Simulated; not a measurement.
Results at the PBE0-D4/def2-TZVP geometry: LUMO energy (PBE0/def2-TZVPP) -0.12 eV; size of the dipole moment (B3LYP/def2-TZVPP) 1.12 D; HOMO–LUMO gap (B3LYP/def2-TZVPP) 6.90 eV.

Each molecule was computed in one conformer, which needn't be the lowest.

Problem. Which molecule gave them?
A. `[NH2][GaH][CH2]F`
B. `[NH2][Al]([OH])[CH2][SiH3]`
C. `N=C(O)S`
D. `B[Se]C(N)O`

Solution. C. The others give `[NH2][GaH][CH2]F`: -0.57, 2.55, 6.39; `[NH2][Al]([OH])[CH2][SiH3]`: -0.11, 1.94, 6.75; `B[Se]C(N)O`: -1.43, 1.70, 5.55.

B3LYP here is the variant with VWN-RPA as its local correlation; programs differ in this.

Wall-clock times of runs on species here: PBE0-D4/def2-TZVP vibrational analysis (2 runs), 88 s to 3.4 min each. They ran on 2 to 4 threads of AMD EPYC 7R43 or Arm Neoverse V1. Shared hosts; development build.
